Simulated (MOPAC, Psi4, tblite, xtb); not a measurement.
Interaction energy of C2H6 ··· H6B3N3 (SMILES CC and B1NBNBN1). Monomers: optimised at B3LYP-D3(BJ) (def2-TZVP), held rigid. Orientation: lowest of the rigid-body minima from ten starts at GFN2-xTB. R is the distance of the centres of mass, along which the second monomer moves.

Levels of theory: PM6, restricted, heats of formation (MOPAC); GFN1-xTB (xtb); GFN2-xTB (tblite); SAPT0/jun-cc-pVDZ, frozen core (Psi4).

Interaction energies in kJ/mol:

```json
[
 {"R / Å": "2.98", "PM6": "21.06", "GFN1-xTB": "7.99", "GFN2-xTB": "9.55"},
 {"R / Å": "3.21", "PM6": "5.84", "GFN1-xTB": "-4.27", "GFN2-xTB": "-5.07"},
 {"R / Å": "3.40", "PM6": "1.05", "GFN1-xTB": "-7.51", "GFN2-xTB": "-9.56"},
 {"R / Å": "3.61", "PM6": "-0.65", "GFN1-xTB": "-7.98", "GFN2-xTB": "-10.71"},
 {"R / Å": "3.80", "PM6": "-0.90", "GFN1-xTB": "-7.30", "GFN2-xTB": "-10.17"},
 {"R / Å": "4.03", "PM6": "-0.72", "GFN1-xTB": "-6.13", "GFN2-xTB": "-8.79"},
 {"R / Å": "4.29", "PM6": "-0.43", "GFN1-xTB": "-4.86", "GFN2-xTB": "-7.05"},
 {"R / Å": "4.61", "PM6": "-0.19", "GFN1-xTB": "-3.60", "GFN2-xTB": "-5.17"},
 {"R / Å": "5.14", "PM6": "-0.03", "GFN1-xTB": "-2.15", "GFN2-xTB": "-2.96"},
 {"R / Å": "5.81", "PM6": "0.01", "GFN1-xTB": "-1.10", "GFN2-xTB": "-1.44"},
 {"R / Å": "6.78", "PM6": "0.01", "GFN1-xTB": "-0.43", "GFN2-xTB": "-0.53"},
 {"R / Å": "8.11", "PM6": "0.00", "GFN1-xTB": "-0.13", "GFN2-xTB": "-0.15"}
]
```

**Question.** What does SAPT0/jun-cc-pVDZ give at the same points?

**Answer.** 2.98: 29.99; 3.21: 8.80; 3.40: 0.69; 3.61: -3.22; 3.80: -4.41; 4.03: -4.47; 4.29: -3.84; 4.61: -2.89; 5.14: -1.67; 5.81: -0.84; 6.78: -0.35; 8.11: -0.12 (kJ/mol).
